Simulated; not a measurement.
Steps of a relaxation of `BSC=C` with RKS PBE-D4/def2-SVP.

```sh
$ dft run in.yaml --threads 2 --pin off --events-out ev --progress --plain --max-ram 4352MiB
```

```yaml
crystal:
  periodic: [false, false, false]
  atoms:
    - {symbol: B, position_ang: [-0.374000, 1.730300, 0.291700]}
    - {symbol: S, position_ang: [1.204500, 0.842900, 0.438300]}
    - {symbol: C, position_ang: [0.569300, -0.557500, -0.510900]}
    - {symbol: C, position_ang: [0.130500, -1.595300, 0.118600]}
    - {symbol: H, position_ang: [-0.602000, 2.489200, -0.655300]}
    - {symbol: H, position_ang: [-1.267900, 1.642800, 1.090000]}
    - {symbol: H, position_ang: [0.724400, -0.556600, -1.574300]}
    - {symbol: H, position_ang: [-0.000400, -1.605400, 1.196600]}
    - {symbol: H, position_ang: [-0.295900, -2.436700, -0.411700]}
basis:
  gaussian: {orbitals: def2-SVP}
hamiltonian: {xc: pbe, dispersion: d4}
relax: {f_tol: 0.03, max_steps: 200}
```

Positions (Å) and forces (eV/Å) along the path, 16 of 22 steps:

```xyz
9
step=1 energy=-13651.2601 eV
B    -0.374    1.730    0.292   -0.635    0.648   -0.802
S     1.204    0.843    0.438    0.872   -0.105    0.174
C     0.569   -0.557   -0.511    1.359    2.627   -0.471
C     0.131   -1.595    0.119   -1.707   -2.236    1.515
H    -0.602    2.489   -0.655    0.168   -0.303    0.085
H    -1.268    1.643    1.090   -0.115   -0.173    0.472
H     0.724   -0.557   -1.574   -0.038    0.276   -1.065
H     0.000   -1.605    1.197    0.046    0.013    0.569
H    -0.296   -2.437   -0.412    0.049   -0.749   -0.477
9
step=2 energy=-13651.4526 eV
B    -0.353    1.716    0.258   -0.356    0.231   -0.323
S     1.256    0.865    0.500    0.316   -0.266    0.172
C     0.581   -0.508   -0.467   -0.380    0.923   -0.307
C    -0.001   -1.559    0.129    0.511   -1.572   -0.035
H    -0.581    2.373   -0.757    0.041   -0.379    0.083
H    -1.211    1.653    1.119    0.072    0.048    0.106
H     0.605   -0.411   -1.571    0.200   -0.056    0.109
H    -0.032   -1.665    1.230   -0.142    0.182   -0.125
H    -0.175   -2.512   -0.458   -0.262    0.888    0.320
9
step=3 energy=-13651.5952 eV
B    -0.345    1.722    0.276   -0.366   -0.157   -0.530
S     1.266    0.870    0.543   -0.018   -0.175    0.149
C     0.550   -0.458   -0.456    0.064   -0.108   -0.072
C     0.058   -1.580    0.127   -0.143   -0.239   -0.422
H    -0.623    2.201   -0.837    0.101   -0.379    0.414
H    -1.174    1.720    1.172    0.166    0.280    0.036
H     0.640   -0.374   -1.562   -0.055    0.046    0.256
H    -0.052   -1.677    1.226    0.102    0.061   -0.241
H    -0.231   -2.470   -0.506    0.149    0.670    0.409
9
step=4 energy=-13651.6958 eV
B    -0.380    1.647    0.265   -0.114    0.479    0.212
S     1.256    0.859    0.604   -0.485   -0.098   -0.116
C     0.569   -0.440   -0.448    0.093   -0.416    0.035
C     0.070   -1.579    0.107   -0.179    0.088   -0.469
H    -0.662    2.025   -0.892    0.018   -0.569    0.567
H    -1.123    1.891    1.242    0.403   -0.043   -0.618
H     0.662   -0.326   -1.551   -0.038    0.048    0.278
H    -0.046   -1.693    1.204    0.108    0.031   -0.247
H    -0.257   -2.430   -0.548    0.193    0.481    0.356
9
step=5 energy=-13651.7858 eV
B    -0.351    1.675    0.288   -0.404   -0.093   -0.028
S     1.257    0.847    0.642   -0.541    0.082   -0.203
C     0.587   -0.432   -0.444    0.083   -0.263    0.051
C     0.048   -1.555    0.087    0.089   -0.026   -0.217
H    -0.710    1.841   -0.903    0.207   -0.211    0.759
H    -1.103    1.957    1.242    0.497    0.154   -0.516
H     0.675   -0.292   -1.539    0.027    0.068    0.141
H    -0.039   -1.695    1.180   -0.005    0.039   -0.135
H    -0.274   -2.391   -0.571    0.046    0.249    0.148
9
step=6 energy=-13651.9235 eV
B    -0.379    1.686    0.322   -0.125   -0.014   -0.154
S     1.211    0.842    0.649   -0.614    0.116   -0.058
C     0.621   -0.455   -0.452    0.047   -0.341    0.013
C     0.059   -1.572    0.058    0.140    0.064   -0.126
H    -0.788    1.704   -0.854    0.094   -0.095    0.648
H    -1.039    2.146    1.255    0.349    0.141   -0.302
H     0.735   -0.297   -1.539    0.070    0.012    0.042
H    -0.073   -1.703    1.147    0.025    0.001   -0.105
H    -0.258   -2.398   -0.605    0.014    0.115    0.043
9
step=8 energy=-13652.2005 eV
B    -0.431    1.756    0.364   -0.155    0.148    0.051
S     1.056    0.816    0.684   -0.218   -0.036    0.066
C     0.663   -0.519   -0.466    0.083    0.153    0.036
C     0.098   -1.636    0.008   -0.015   -0.125    0.097
H    -0.956    1.575   -0.725   -0.150    0.041    0.278
H    -0.885    2.503    1.229    0.335   -0.014   -0.329
H     0.849   -0.336   -1.536    0.070   -0.011   -0.017
H    -0.093   -1.758    1.089   -0.008   -0.035   -0.090
H    -0.211   -2.447   -0.664    0.058   -0.121   -0.093
9
step=11 energy=-13652.4319 eV
B    -0.463    1.938    0.342   -0.026    0.264    0.013
S     0.737    0.729    0.830   -0.105   -0.080   -0.042
C     0.522   -0.578   -0.385   -0.004   -0.372    0.160
C     0.194   -1.836   -0.023   -0.013    0.365   -0.177
H    -1.149    1.766   -0.646    0.012    0.013    0.045
H    -0.540    2.939    1.041    0.046   -0.209   -0.099
H     0.727   -0.287   -1.430   -0.038   -0.043    0.032
H    -0.028   -2.078    1.030    0.080   -0.077   -0.031
H     0.090   -2.640   -0.776    0.047    0.139    0.100
9
step=12 energy=-13652.4286 eV rejected
B    -0.444    2.030    0.304    0.246   -0.917    0.090
S     0.588    0.689    0.910   -0.243    0.233   -0.303
C     0.444   -0.601   -0.336   -0.185   -0.418    0.176
C     0.211   -1.900   -0.029    0.268    0.482    0.101
H    -1.143    1.880   -0.662   -0.006    0.005   -0.300
H    -0.448    3.019    0.963    0.055    0.464    0.361
H     0.609   -0.254   -1.373   -0.090   -0.085    0.073
H     0.080   -2.234    1.021   -0.016    0.095   -0.252
H     0.192   -2.676   -0.816   -0.030    0.143    0.054
9
step=13 energy=-13652.4507 eV
B    -0.452    1.962    0.326    0.027    0.154    0.041
S     0.672    0.704    0.874   -0.127   -0.036   -0.111
C     0.479   -0.583   -0.363    0.027   -0.204    0.133
C     0.212   -1.858   -0.020   -0.026    0.192   -0.085
H    -1.099    1.818   -0.692    0.022    0.015    0.017
H    -0.521    2.959    1.024    0.024   -0.127   -0.056
H     0.638   -0.264   -1.408   -0.050   -0.035    0.060
H     0.043   -2.141    1.033    0.065   -0.038   -0.070
H     0.118   -2.643   -0.791    0.037    0.080    0.071
9
step=16 energy=-13652.5146 eV
B    -0.402    2.064    0.274    0.093   -0.248   -0.117
S     0.313    0.603    1.010   -0.149    0.208   -0.213
C     0.268   -0.621   -0.286   -0.038   -0.457    0.024
C     0.307   -1.948   -0.013    0.014    0.437    0.041
H    -0.800    2.063   -0.885    0.120   -0.008    0.250
H    -0.448    3.029    1.003   -0.035    0.039    0.021
H     0.215   -0.210   -1.318   -0.023   -0.190    0.254
H     0.355   -2.336    1.028   -0.006    0.145   -0.297
H     0.281   -2.690   -0.830    0.024    0.072    0.037
9
step=17 energy=-13652.5221 eV
B    -0.352    2.088    0.254   -0.089   -0.361    0.187
S     0.234    0.582    1.027   -0.271    0.317   -0.279
C     0.175   -0.640   -0.268    0.199    0.047   -0.113
C     0.319   -1.954   -0.012    0.102   -0.103    0.173
H    -0.668    2.120   -0.924    0.109   -0.025    0.130
H    -0.477    3.024    1.015    0.117    0.046   -0.060
H     0.068   -0.227   -1.294   -0.033   -0.177    0.242
H     0.446   -2.351    1.021   -0.045    0.181   -0.329
H     0.344   -2.688   -0.836   -0.088    0.075    0.049
9
step=18 energy=-13652.5480 eV
B    -0.357    2.086    0.263    0.017   -0.075   -0.011
S     0.109    0.563    1.037   -0.011    0.034    0.057
C     0.140   -0.647   -0.262   -0.007    0.012   -0.018
C     0.352   -1.951   -0.016    0.008   -0.022    0.020
H    -0.576    2.133   -0.928   -0.001    0.017   -0.034
H    -0.437    3.040    1.004    0.001    0.020    0.015
H    -0.023   -0.257   -1.280   -0.017    0.025   -0.031
H     0.511   -2.334    1.003    0.013   -0.011    0.035
H     0.370   -2.680   -0.840   -0.002    0.000   -0.035
9
step=19 energy=-13652.5492 eV
B    -0.348    2.081    0.263   -0.012    0.044   -0.023
S     0.070    0.557    1.056   -0.003   -0.079   -0.104
C     0.116   -0.650   -0.257    0.012    0.015    0.130
C     0.360   -1.950   -0.018   -0.001   -0.003   -0.012
H    -0.535    2.137   -0.935    0.009   -0.021   -0.002
H    -0.433    3.044    0.993    0.003    0.004    0.024
H    -0.066   -0.258   -1.271   -0.011    0.029   -0.014
H     0.541   -2.334    0.999    0.003    0.001   -0.002
H     0.384   -2.673   -0.848    0.000    0.010    0.003
9
step=21 energy=-13652.5499 eV
B    -0.349    2.083    0.260    0.031    0.007   -0.010
S     0.052    0.553    1.056   -0.011   -0.001   -0.034
C     0.107   -0.651   -0.252   -0.001   -0.008    0.032
C     0.365   -1.950   -0.018   -0.004   -0.010    0.005
H    -0.516    2.140   -0.942   -0.005   -0.014    0.020
H    -0.429    3.043    0.995   -0.013    0.003    0.005
H    -0.086   -0.258   -1.264   -0.001    0.004   -0.004
H     0.554   -2.337    0.997    0.001    0.012   -0.008
H     0.390   -2.670   -0.850    0.002    0.007   -0.005
9
step=22 energy=-13652.5500 eV
B    -0.344    2.084    0.260   -0.009   -0.007    0.001
S     0.044    0.552    1.057    0.006    0.002   -0.001
C     0.103   -0.652   -0.250   -0.005    0.005   -0.004
C     0.365   -1.949   -0.018   -0.002   -0.001    0.001
H    -0.513    2.134   -0.941    0.007    0.005    0.000
H    -0.427    3.045    0.993    0.000   -0.004   -0.004
H    -0.091   -0.258   -1.262    0.000   -0.001    0.005
H     0.557   -2.336    0.996    0.003    0.000    0.003
H     0.394   -2.667   -0.852    0.000    0.001   -0.002
```

It took 23 s on 2 threads of an AMD EPYC 7B13 on a shared host, with 0.14 GiB of host memory at the peak.
